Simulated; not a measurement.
**Molecular dynamics of BClFH$_{2}$N**

The input (input.yaml):

```yaml
crystal:
  periodic: [false, false, false]
  atoms:
    - { symbol: B, position_ang: [-0.211, 0.3906, -0.3413] }
    - { symbol: F, position_ang: [-1.1605, 0.0043, 0.994] }
    - { symbol: "N", position_ang: [0.725, -0.4837, 0.023] }
    - { symbol: H, position_ang: [-0.1527, -0.6643, 1.017] }
    - { symbol: Cl, position_ang: [-0.8113, 1.5539, -1.3752] }
    - { symbol: H, position_ang: [1.6105, -0.8008, -0.3174] }
magnetization:
  spin_polarized: true
basis:
  gaussian: { orbitals: cc-pVDZ }
hamiltonian:
  xc: b3lyp
  dispersion: d4
md:
  timestep: 0.5
  n_steps: 150
  ensemble: nve
  temperature: 300.0
  initial_velocities: maxwell_boltzmann
  seed: 538773
```

Launched with:

```bash
$ dft run input.yaml --threads 2 --pin off --max-ram 3072MiB --backend cpu --events-out ev --progress --plain --runs-dir out
```

It starts from a rough guess of a transition structure, not a stationary point.

Output, in part (step lines, the closing report, with atoms numbered from 0):

```
md step     0: t =     0.00 fs  T =   300.0 K  F+E_penalty+E_count = -17440.30088776 eV  E_kin = 0.155112 eV  conserved = -17440.14577576 eV  (29 SCF iters)
[... lines left out ...]
Total energy: -17441.44760011 eV, -640.9613770661 hartree
Atom 0 at    -0.327575     0.288740    -0.116434 Å, force    -2.341834     0.134051     2.383218 eV/Å
Atom 1 at    -1.348024     0.044567     1.139442 Å, force     3.007270     0.847194    -4.360638 eV/Å
Atom 2 at     0.848448    -0.476089    -0.040780 Å, force     0.300513    -3.727127     0.855628 eV/Å
Atom 3 at     0.759287    -1.558234     0.469457 Å, force     0.342367     4.422700    -1.667042 eV/Å
Atom 4 at    -0.753654     1.574913    -1.472507 Å, force     0.569677    -1.753091     2.104638 eV/Å
Atom 5 at     1.740305    -0.418192    -0.614165 Å, force    -1.877994     0.076274     0.684197 eV/Å
Dipole moment:     0.672614    -0.460030    -0.183389 e Å
```

The steps, from the saved trajectory:

| time (fs) | T (K) | potential energy less start (eV) | conserved less start (meV/atom) |
| --- | --- | --- | --- |
| 0.0 | 300 | 0.000 | 0.00 |
| 2.5 | 383 | -0.043 | 0.03 |
| 5.0 | 1118 | -0.422 | 0.18 |
| 7.5 | 2839 | -1.317 | -0.72 |
| 10.0 | 4831 | -2.353 | -1.70 |
| 12.5 | 4342 | -2.092 | -0.33 |
| 15.0 | 3468 | -1.639 | -0.12 |
| 17.5 | 3834 | -1.838 | -1.87 |
| 20.0 | 2973 | -1.379 | 0.43 |
| 22.5 | 4134 | -1.988 | -0.91 |
| 25.0 | 2982 | -1.386 | 0.11 |
| 27.5 | 3284 | -1.558 | -2.61 |
| 30.0 | 2790 | -1.298 | -1.74 |
| 32.5 | 3155 | -1.477 | -0.11 |
| 35.0 | 3371 | -1.589 | -0.16 |
| 37.5 | 3828 | -1.838 | -2.35 |
| 40.0 | 2967 | -1.390 | -1.95 |
| 42.5 | 1886 | -0.819 | 0.10 |
| 45.0 | 1725 | -0.736 | 0.23 |
| 47.5 | 3082 | -1.453 | -2.41 |
| 50.0 | 3916 | -1.886 | -2.67 |
| 52.5 | 3199 | -1.502 | -0.44 |
| 55.0 | 2380 | -1.073 | 0.42 |
| 57.5 | 3477 | -1.659 | -2.68 |
| 60.0 | 4773 | -2.335 | -3.76 |
| 62.5 | 2815 | -1.298 | 0.43 |
| 65.0 | 3604 | -1.709 | -0.11 |
| 67.5 | 4576 | -2.222 | -1.94 |
| 70.0 | 5082 | -2.490 | -2.96 |
| 72.5 | 2978 | -1.384 | 0.19 |
| 75.0 | 2518 | -1.147 | 0.05 |

All steps were run. The conserved energy stayed within 3.8 meV per atom of its start (net change 0.049 meV per atom), so there is no drift, though single steps change it by up to 21 meV in the whole system, a sign of fast motions only just resolved. The system heated up, since it started high on the potential surface and ran downhill. A run of 0.075 ps of so small a system gives no equilibrium averages. The orbitals stay closed-shell, which can raise the energy where a bond breaks towards radicals; this wasn't checked here.

The step under study would form F2–H4 and break B1–F2, N3–H4. These pairs go: F2–H4 1.21 → 2.73 Å, B1–F2 1.68 → 1.64 Å, N3–H4 1.34 → 1.20 Å. In the last frame they stand as before the step (other bonds may differ from the relaxed reactants and products). It ends as one piece, BClFH2N. Pairs count as bonded within 1.25 times the sum of covalent radii (0.12 Å more for H–H).

Last frame:

```xyz
6
Properties=species:S:1:pos:R:3
B -0.328 0.289 -0.116
F -1.348 0.045 1.139
N 0.848 -0.476 -0.041
H 0.759 -1.558 0.469
Cl -0.754 1.575 -1.472
H 1.740 -0.418 -0.614
```

Run time: 8.7 min on 2 threads of Arm Neoverse N1, on a shared host, peak memory 0.17 GiB.
